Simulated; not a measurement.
Results of a calculation; reference values are marked as such.
The berkelium ion Bk5+, configuration [Rn] 5f3 6d1 7s2 (not the ground configuration).

Level of theory: scalar-relativistic Kohn-Sham, PBE, spin-unpolarised, spherical densities, finite nucleus; Fermi nuclear charge, rms radius 5.82 fm (estimated from 0.836 A^(1/3) + 0.57 fm) (a radial shooting solver on a logarithmic mesh with Libxc functionals).

Energy parts (eV):
| part | energy |
|---|---|
| total | -871853.58 |
| kinetic | 1048602.53 |
| electron-nucleus | -2220211.83 |
| Hartree | 313790.59 |
| exchange-correlation | -14034.86 |

Orbitals (lengths in bohr, moments of r in powers of bohr; <r^-3> diverges for s and p1/2; r(max) is where P^2 peaks; r(90%) holds 90 % of the orbital's charge):
orbital  occ.  eigenvalue (eV)  r(90%)    r(max)  <r^-3>
1s          2        -132149.0  0.0235  0.007360       -
2s          2        -25299.95  0.0828   0.04444       -
2p          6        -20633.43  0.0819   0.03857   59680
3s          2        -6566.768   0.201    0.1262       -
3p          6        -5286.993   0.212    0.1303   14780
3d         10        -4263.243   0.200    0.1068    1561
4s          2        -1792.789   0.420    0.2802       -
4p          6        -1375.316   0.460    0.3020    4001
4d         10        -985.6911   0.486    0.3046   389.4
4f         14        -584.5709   0.494    0.2617   89.08
5s          2        -477.1154   0.843    0.5735       -
5p          6        -343.5313   0.955    0.6388    1023
5d         10        -210.3105    1.11    0.7112   85.23
6s          2        -129.8364    1.73     1.165       -
6p          6         -92.2548    2.05     1.356   220.1
5f          3         -84.8348    1.51    0.8458   12.42
6d          1         -55.7128    2.67     1.692   14.41
7s          2         -48.4697    3.46     2.388       -
7p          0         -37.5703    4.11     2.841   55.63
6f          0         -28.0419    4.22     2.635   1.461
7d          0         -26.1299    5.24     3.680   4.110

The highest occupied level is 7s at -48.470 eV. The density falls to 0.001 e/bohr^3 at r = 3.90 bohr.

The calculation behind this took 0.26 s of wall time on one thread (processor not recorded).
